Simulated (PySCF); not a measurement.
Magnetisability: `C#C[C@@H]1CCC[C@H]2C[C@H]21`, C$_{9}$H$_{12}$

Molfile (atoms numbered from 1):
```
C9H12
     RDKit          3D

 21 22  0  0  0  0  0  0  0  0999 V2000
    3.3817   -0.3522    1.2422 C   0  0  0  0  0  0  0  0  0  0  0  0
    2.3654   -0.2559    0.6181 C   0  0  0  0  0  0  0  0  0  0  0  0
    1.1157   -0.1406   -0.1117 C   0  0  2  0  0  0  0  0  0  0  0  0
    0.6010    1.3053   -0.0450 C   0  0  0  0  0  0  0  0  0  0  0  0
   -0.7926    1.3993   -0.6553 C   0  0  0  0  0  0  0  0  0  0  0  0
   -1.8026    0.6645    0.2232 C   0  0  0  0  0  0  0  0  0  0  0  0
   -1.3459   -0.7297    0.5907 C   0  0  1  0  0  0  0  0  0  0  0  0
   -0.9448   -1.7146   -0.4662 C   0  0  0  0  0  0  0  0  0  0  0  0
    0.0949   -1.1277    0.4455 C   0  0  1  0  0  0  0  0  0  0  0  0
    4.2793   -0.4370    1.7782 H   0  0  0  0  0  0  0  0  0  0  0  0
    1.3180   -0.3876   -1.1629 H   0  0  0  0  0  0  0  0  0  0  0  0
    1.2965    1.9585   -0.5766 H   0  0  0  0  0  0  0  0  0  0  0  0
    0.5659    1.6287    0.9978 H   0  0  0  0  0  0  0  0  0  0  0  0
   -1.0898    2.4463   -0.7439 H   0  0  0  0  0  0  0  0  0  0  0  0
   -0.7800    0.9741   -1.6613 H   0  0  0  0  0  0  0  0  0  0  0  0
   -2.7715    0.6130   -0.2823 H   0  0  0  0  0  0  0  0  0  0  0  0
   -1.9436    1.2337    1.1465 H   0  0  0  0  0  0  0  0  0  0  0  0
   -1.8758   -1.1365    1.4452 H   0  0  0  0  0  0  0  0  0  0  0  0
   -0.9575   -1.3892   -1.4956 H   0  0  0  0  0  0  0  0  0  0  0  0
   -1.2218   -2.7508   -0.3399 H   0  0  0  0  0  0  0  0  0  0  0  0
    0.4987   -1.7845    1.2075 H   0  0  0  0  0  0  0  0  0  0  0  0
  1  2  3  0
  2  3  1  0
  3  4  1  0
  4  5  1  0
  5  6  1  0
  6  7  1  0
  7  8  1  0
  8  9  1  0
  9  3  1  0
  9  7  1  0
  1 10  1  0
  3 11  1  6
  4 12  1  0
  4 13  1  0
  5 14  1  0
  5 15  1  0
  6 16  1  0
  6 17  1  0
  7 18  1  1
  8 19  1  0
  8 20  1  0
  9 21  1  1
M  END
```

Computed with GIAO wB97X-D/pcSseg-1 magnetisability, rotational g tensor and spin-rotation constants, non-relativistic, gas phase in PySCF 2.14.0. Geometry: GFN2-xTB.

**Question.** How diamagnetic is it, and how anisotropic?

**Answer.** Isotropic -1607 × 10⁻³⁰ J/T², or -96.8 × 10⁻⁶ cm³/mol; principal values -1710, -1621, -1489 × 10⁻³⁰ J/T², anisotropy 192 × 10⁻³⁰ J/T² (root of half the summed squared differences of the principal values). The susceptibility is in cgs units.

**Question.** Split it along the inertial axes a, b, c into diamagnetic and paramagnetic parts about the centre of mass, with the quadrupole moment.

**Answer.** 
```csv
axis,χ (10⁻⁶ cm³/mol),diamagnetic (10⁻⁶ cm³/mol),paramagnetic (10⁻⁶ cm³/mol),summed x² of all electrons (Å²),quadrupole Θ (D Å)
a,-97.4,-559.5,462.1,210.0,+0.84
b,-100.5,-1041.9,941.4,96.2,-0.32
c,-92.4,-1299.0,1206.6,35.6,-0.53
```
Anisotropies 2χaa − χbb − χcc = -1.9 and 2χbb − χaa − χcc = -11.3 × 10⁻⁶ cm³/mol. Θ is traceless in Buckingham's convention.

**Question.** And the rotational g tensor?

**Answer.** 
```tsv
axis	rotational constant (GHz)	g	nuclear part	electronic part
a	2.9134	-0.0002	0.6323	-0.6324
b	1.3091	+0.0023	0.5812	-0.5790
c	1.0279	-0.0021	0.5806	-0.5827
```
Asymmetric top; isotopes 12C, 1H; no vibrational averaging.

Cost: the PySCF run behind this (21 atoms in its input) needed 3.5 min of wall time on one thread of Intel Xeon at 2.5 GHz, with a peak memory of 1.1 GiB. The host was shared with other jobs.
